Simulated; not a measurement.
# Ligand exchange: Ta(CH3)(OH)2O + Sc(CH3)(OH)2 → Ta(OH)3O + Sc(CH3)2(OH)

Species: Ta(CH3)(OH)2O, singlet; Sc(CH3)(OH)2, singlet; Ta(OH)3O, singlet; Sc(CH3)2(OH), singlet. The partners trade CH3 for OH: Ta–CH3 and Sc–OH bonds give way to Ta–OH and Sc–CH3.

Shapes, held fixed at every level: PBE0-D4/def2-TZVP. Flexible molecules stand in one conformer, not always the lowest. Programs: an electronic-structure code. Electronic energies: no zero-point or thermal term.

```tsv
level	kind	ΔE (kJ/mol)	less CCSD(T)/def2-TZVPP	core time (sum over the molecules)
HF/def2-TZVPP	Hartree–Fock	+87.5	-13.0	–
PBE-D4/def2-TZVPP	GGA	+96.2	-4.3	39 s
r2SCAN-D4/def2-TZVPP	meta-GGA	+93.4	-7.1	75 s
BHLYP-D4/def2-TZVPP	global hybrid	+94.6	-5.9	43 s
r2SCAN0-D4/def2-TZVPP	global hybrid	+93.2	-7.3	74 s
CCSD(T)/def2-SVP	coupled cluster or CI	+107.9	+7.4	2.1 min
CCSD/def2-TZVPP	coupled cluster or CI	+98.8	-1.7	–
CCSD(T)/def2-TZVPP	coupled cluster or CI	+100.5	0.0	53 min
```

The highest level, CCSD(T)/def2-TZVPP, gives ΔE = +100.5 kJ/mol; the levels span +87.5 to +107.9. The column of differences is taken from that level and isn't an error. No measured value is set beside it here. For atoms past krypton def2 sets carry core potentials with scalar relativity. Outer-core shells of Sc, Ta are correlated, in sets that cover them unevenly. Core time is wall time times threads, on shared x86 and Arm servers, and rough.

Time and hardware: 26 timed runs behind this (inputs of 8 to 11 atoms) needed 1.9 s to 6.1 min of wall time each (median 4.5 s), on 4 threads of Arm Neoverse V1 or Arm Neoverse V2. For example: PBE-D4/def2-TZVPP single point (4 runs), 1.9 to 3 s each; CCSD(T)/def2-TZVPP single point (4 runs), 2.1 to 6.1 min each. Each time covers all that its run computed. The hosts were shared, and the program was a development build.
